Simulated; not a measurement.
`C[SiH2][SiH2][TeH]` + `BN[SiH3]` → `BN([SiH3])[SiH2]C` + `[SiH3][TeH]` at 500 K and 1 bar (cleavage of the Si–Si bond).

Calculated with an electronic-structure code (gas phase, PBE0-D4/def2-TZVP geometries, no zero-point term in ΔE). CBS: MP2 limit from def2 TZ/QZ plus the TZ coupled-cluster correction, frozen cores. Elements past krypton have def2 core potentials. For Te outer-core shells are correlated without core-valence functions, which leaves a few kJ/mol of doubt a bond. One conformer a species, not always the lowest.

| species | CCSD(T)/CBS energy (Eh) | H − E (kJ/mol) | S (J/(mol·K)) |
| --- | --- | --- | --- |
| `C[SiH2][SiH2][TeH]` | -888.77366 | 260.9 | 475.3 |
| `BN[SiH3]` | -372.22946 | 202.1 | 342.4 |
| `BN([SiH3])[SiH2]C` | -701.80462 | 342.7 | 468.7 |
| `[SiH3][TeH]` | -559.21313 | 112.6 | 337.4 |

H − E and S are ideal-gas, rigid-rotor, harmonic terms from PBE0-D4/def2-TZVP, for one conformer and one mirror image of each species. 1 Eh = 2625.50 kJ/mol, R = 8.31446 J/(mol·K).

By hand: ΔE, ΔH, ΔS and ΔG.

ΔE = (-701.80462) + (-559.21313) − (-888.77366) − (-372.22946) = -0.01463 Eh = -38.4 kJ/mol. Δ(H − E) = 342.7 + 112.6 − 260.9 − 202.1 = -7.7, so ΔH = -46.1 kJ/mol. ΔS = 468.7 + 337.4 − 475.3 − 342.4 = -11.6 J/(mol·K). ΔG = -46.1 − 500 × (-11.6)/1000 = -40.3 kJ/mol.

By hand: the equilibrium constant, and the temperature at which ΔG would vanish if ΔH and ΔS stayed fixed.

log₁₀ K = −ΔG/(RT ln 10) = 4.2. ΔG = 0 at ΔH/ΔS = 3974 K, far beyond where these terms or the molecules hold.

The number of gas molecules stays the same, so ΔS is small and ΔH decides. A doubt of 5 kJ/mol in ΔE shifts log₁₀ K by 0.5 here. Other conformers and mirror images would add mixing entropy, several J/(mol·K) or more a flexible species. Modes under 60 cm⁻¹, often nearly free rotors, make the harmonic entropy too high. These are equilibria of isolated gas molecules and say nothing of rates. Largest T1 diagnostic: 0.012 (customary marks: 0.02 for closed shells, 0.045 for open ones).

Wall-clock times of runs on species here (6 to 15 atoms): PBE0-D4/def2-TZVP relaxation (4 runs), 9 to 31 s each on 2 to 4 threads, plus one NVIDIA H100 GPU for one of the runs; PBE0-D4/def2-TZVP vibrational analysis (4 runs), 32 s to 3.7 min each on 2 to 4 threads, plus one NVIDIA H100 GPU for one of the runs. They ran on various AMD EPYC, Arm Neoverse and Intel Xeon processors (where recorded). Some hosts and some GPUs were shared, and the program was a development build.
